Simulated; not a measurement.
Results of a calculation; reference values are marked as such.
All-electron atom: Si in [Ne] 3s1.5 3p2 4s0.5 (fractional occupations, a model configuration). Code: a radial shooting solver on a logarithmic mesh with Libxc functionals. Model: scalar-relativistic Kohn-Sham, PBE, spin-polarised, spherical densities, finite nucleus; open shells are filled with parallel spins first; Fermi nuclear charge, rms radius 3.1224 fm.

Local quantities along the radius. ELF = 1/(1 + alpha^2) is the electron localisation function; alpha = (tau - tau_W)/tau_unif compares the Pauli kinetic energy density with that of the uniform gas (summed over spins); 4 pi r^2 rho is in e/bohr; s = |grad rho|/(2 (3 pi^2)^(1/3) rho^(4/3)) is the reduced gradient; r v_xc is r times the local exchange-correlation potential of spin up (hartree bohr). tau is taken from the large components.

r (bohr)    ELF     alpha  4 pi r^2 rho       s    r v_xc
0.003572  1.000  0.008747        0.2652  0.4236  -0.07632
0.004764  1.000  0.009033        0.4549  0.4184  -0.08939
0.006405  1.000  0.009522        0.7829  0.4173   -0.1071
0.008543  1.000   0.01026         1.308  0.4200   -0.1296
0.01149   1.000   0.01143         2.170  0.4271   -0.1591
0.01532   1.000   0.01320         3.457  0.4391   -0.1950
0.02043   1.000   0.01604         5.316  0.4574   -0.2389
0.02747   1.000   0.02104         7.873  0.4851   -0.2920
0.03664   0.999   0.03001         10.83  0.5242   -0.3498
0.04887   0.998   0.04827         13.70  0.5806   -0.4096
0.0657    0.992   0.09247         15.62  0.6640   -0.4652
0.08763   0.958    0.2103         15.49  0.7747   -0.5030
0.1178    0.746    0.5830         13.23  0.8911   -0.5174
0.1571    0.315     1.475         10.53  0.8535   -0.5131
0.2096    0.220     1.886         9.801  0.5078   -0.5170
0.2818    0.504    0.9919         11.93  0.2941   -0.6691
0.3758    0.793    0.5114         14.20  0.3757   -0.8080
0.5012    0.866    0.3934         13.15  0.5679   -0.8658
0.6739    0.807    0.4888         8.449  0.8793   -0.8087
0.8988    0.375     1.291         3.807   1.293   -0.6784
1.208     0.091     3.159         1.758  0.9716   -0.5080
1.612     0.531    0.9396         1.702  0.4372   -0.7834
2.15      0.845    0.4279         1.629  0.7110   -0.8824
2.89      0.730    0.6074        0.9697   1.232   -0.8062
3.855     0.275     1.622        0.3763   1.900   -0.6286
5.183     0.079     3.413        0.1408   1.863   -0.5212
6.912     0.418     1.179       0.08603   1.564   -0.5202
9.22      0.964    0.1928       0.04528   2.586   -0.4345
12.4      0.999   0.02772       0.01274   5.258   -0.3872
16.53     1.000  0.003885      0.001597   13.95   -0.2713

On this mesh the ELF has minima near r = 0.18, 1.2, 5.2 bohr, which separate the shells, and maxima near 0.50 (0.87), 2.1 (0.85).

The calculation behind this took 0.15 s (wall time) on one thread of Arm Neoverse V2. The host was shared with other jobs, which can slow a run.
